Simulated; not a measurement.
```yaml
crystal:
  periodic: [false, false, false]
  atoms:
    - {symbol: O, position_ang: [-1.418612, -0.983229, -1.519756]}
    - {symbol: C, position_ang: [-0.350186, -0.326904, -1.119334]}
    - {symbol: B, position_ang: [-0.366092, -0.261187, 0.381707]}
    - {symbol: Al, position_ang: [1.300443, 0.995086, 1.935947]}
    - {symbol: H, position_ang: [-0.994093, -1.357022, -2.406294]}
    - {symbol: H, position_ang: [1.025123, -0.659729, -0.882877]}
    - {symbol: H, position_ang: [-0.152246, 0.666452, -1.403999]}
    - {symbol: H, position_ang: [-1.307564, -0.547495, 0.953105]}
    - {symbol: H, position_ang: [1.981749, 0.174695, 2.161069]}
    - {symbol: H, position_ang: [0.618502, 2.473019, 2.052119]}
basis:
  gaussian: {orbitals: "6-31G*"}
hamiltonian: {xc: {name: HF}}
correlation: {method: mp2, frozen_orbitals: {O: 9}}
```

```sh
$ dft run in.yaml --threads 2 --pin off --events-out ev --progress --plain --max-ram 4352MiB
```

It prints (some lines left out):

```
Functional definition: HF
Error: "frozen_orbitals" has no count for C
```

Something in this input is off. What?

Frozen orbitals are typed for one element alone, and the program wants a count for each. The program refused the input.
